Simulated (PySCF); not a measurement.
**Correlation energy of Al (aluminium, neutral)**

[Ne] 3s2 4s1, 2S determinant (an excited configuration). Calculation: PySCF 2.14, in aug-cc-pVDZ-DK; scalar relativity by spin-free X2C-1e. Frozen: [Ne]; 3 electrons correlated.

| level | correlation energy (mhartree) |
| --- | --- |
| CCSD | -45.03 |
| (T) | -0.76 |
| CCSD(T) | -45.79 |
| CCSDT | -46.24 |
| FCI | -46.24 |

Diagnostics: T1 = 0.011, D1 = 0.0268, largest double amplitude 0.095, weight of the Hartree-Fock determinant in FCI 0.9284 (5082 determinants).

The outer electron is Rydberg-like, and this basis confines it to a smaller radius and binds it less than a complete one would.

Cost of the coupled-cluster step: about 0.09 core-seconds, for 3 correlated electrons.

Iterations:

```
CC2 = 0
CCSD nocc = (np.int64(2), np.int64(1)), nmo = (22, 22)
frozen orbitals [[0, 1, 2, 3, 4], [0, 1, 2, 3, 4]]
max_cycle = 100
direct = 0
conv_tol = 1e-08
conv_tol_normt = 1e-06
diis_space = 8
diis_start_cycle = 0
Init t2, MP2 energy = -0.0307180525176469
Init E_corr(UCCSD) = -0.030718052532108
cycle = 1  E_corr(UCCSD) = -0.0397843166976617  dE = -0.00906626417  norm(t1,t2) = 0.0596702
cycle = 2  E_corr(UCCSD) = -0.0428039506702966  dE = -0.00301963397  norm(t1,t2) = 0.0250637
cycle = 3  E_corr(UCCSD) = -0.0449363323976935  dE = -0.00213238173  norm(t1,t2) = 0.0119283
cycle = 4  E_corr(UCCSD) = -0.0449884164788264  dE = -5.20840811e-05  norm(t1,t2) = 0.00289346
cycle = 5  E_corr(UCCSD) = -0.0450400915238287  dE = -5.1675045e-05  norm(t1,t2) = 0.00129946
cycle = 6  E_corr(UCCSD) = -0.0450135199250658  dE = 2.65715988e-05  norm(t1,t2) = 0.000525614
cycle = 7  E_corr(UCCSD) = -0.0450349300763261  dE = -2.14101513e-05  norm(t1,t2) = 0.000123198
cycle = 8  E_corr(UCCSD) = -0.0450218685922648  dE = 1.30614841e-05  norm(t1,t2) = 5.65781e-05
cycle = 9  E_corr(UCCSD) = -0.0450218187914332  dE = 4.98008316e-08  norm(t1,t2) = 5.05422e-05
cycle = 10  E_corr(UCCSD) = -0.0450253666114768  dE = -3.54782004e-06  norm(t1,t2) = 4.95599e-05
cycle = 11  E_corr(UCCSD) = -0.0450253951061084  dE = -2.84946317e-08  norm(t1,t2) = 3.33251e-06
cycle = 12  E_corr(UCCSD) = -0.0450254131624358  dE = -1.80563274e-08  norm(t1,t2) = 1.06707e-06
cycle = 13  E_corr(UCCSD) = -0.0450254134190076  dE = -2.5657184e-10  norm(t1,t2) = 1.99127e-07
UCCSD converged
E(UCCSD) = -242.2413891556665  E_corr = -0.04502541341900764
UCCSD(T) correction = -0.000758258361065822
```
